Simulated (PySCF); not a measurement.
C₂H₉BFN, neutral, multiplicity 1. Atoms are numbered in the order given.

```xyz
14

B     -0.5463    -0.6235    -0.9041
H      0.4238    -1.3282    -1.2198
H     -1.5733    -1.2395    -0.5859
F     -0.7811     0.4611    -1.7659
C      1.1028     0.9664     0.3210
N     -0.0675     0.0865     0.5288
C      0.1436    -0.9189     1.5879
H      1.3607     1.5275     1.2422
H      1.9579     0.3348     0.0142
H      0.8650     1.6586    -0.5063
H     -0.8700     0.6790     0.7932
H      0.4301    -0.4434     2.5475
H      0.9466    -1.6056     1.2604
H     -0.7850    -1.5051     1.7130
```
Charge 0, spin multiplicity 1.

Geometry optimised at PBE-D3(BJ)/def2-SVP. The structure was generated by enumeration; whether it is a known compound was not checked.

All values below come from PBE/pcSseg-1 in PySCF.

GIAO shieldings, no solvent; atoms listed in one row are averaged. δ = σ(ref) − σ: ¹¹B against BF3 (σ = 83.9 ppm); ¹H against TMS (σ = 31.49 ppm); ¹⁹F against CFCl3 (σ = 133.6 ppm); ¹³C against TMS (σ = 182.0 ppm); ¹⁵N against NH3 (σ = 267.0 ppm), references at their B3LYP-D3(BJ)/def2-TZVP geometries, non-relativistic.

Task: Estimate the chemical shifts. (The exact figures need the calculation; the answer reports its results.)

Result: 
| nucleus | atoms | count | δ (ppm) |
|---|---|---|---|
| ¹¹B | B1 | 1 | -9.3 |
| ¹H | H3 | 1 | 3.90 |
| ¹H | H2 | 1 | 3.46 |
| ¹H | H8, H9, H10 | 3 | 3.00 |
| ¹H | H12, H13, H14 | 3 | 2.88 |
| ¹H | H11 | 1 | 2.84 |
| ¹⁹F | F4 | 1 | -241.4 |
| ¹³C | C5 | 1 | 43.8 |
| ¹³C | C7 | 1 | 41.7 |
| ¹⁵N | N6 | 1 | 80.2 |
